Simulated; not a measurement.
Kinetic energies: the exact non-interacting value of the Kohn-Sham orbitals and orbital-free approximations, as 100 (|E| - |E exact|)/|E exact|, negative where the magnitude is too small. Species: Mt4+ [Rn] 5f14 6d5; Ac43+ [Kr] 4d10; P [Ne] 3s2 3p3; Mn [Ar] 3d5 4s2; Bi3+ [Hg]. Calculated with a radial shooting solver on a logarithmic mesh with Libxc functionals: non-relativistic Kohn-Sham, LDA (Slater exchange, Perdew-Wang correlation), spin-polarised, spherical densities, point nucleus. Every spin shell is full or empty, so the densities are truly spherical. Functionals are evaluated on that one density, not self-consistently.

functional          Mt4+    Ac43+        P       Mn     Bi3+
exact (hartree)  38365.2  22562.1  339.244  1147.21  20082.3
Thomas-Fermi       -4.17    -4.85    -7.39    -6.64    -4.56
von Weizsacker    -68.12   -63.75   -38.24   -47.37   -65.05
TF + vW           +27.71   +31.39   +54.38   +45.99   +30.39
TF + vW/9          -0.62    -0.83    -0.52    -0.79    -0.67
TF + vW/5          +2.21    +2.40    +4.97    +3.89    +2.43
LC94               +0.04    -0.13    +0.16    -0.04    +0.03
LKT               +14.17   +16.27   +31.24   +25.35   +15.69
DePristo-Kress     -0.20    -0.33    +0.05    -0.11    -0.19
Ernzerhof          -0.45    -0.58    +0.12    -0.35    -0.47

Run times: 5 timed runs behind this took 0.12 to 0.31 s of wall time each (median 0.17 s), on one thread (processor not recorded).
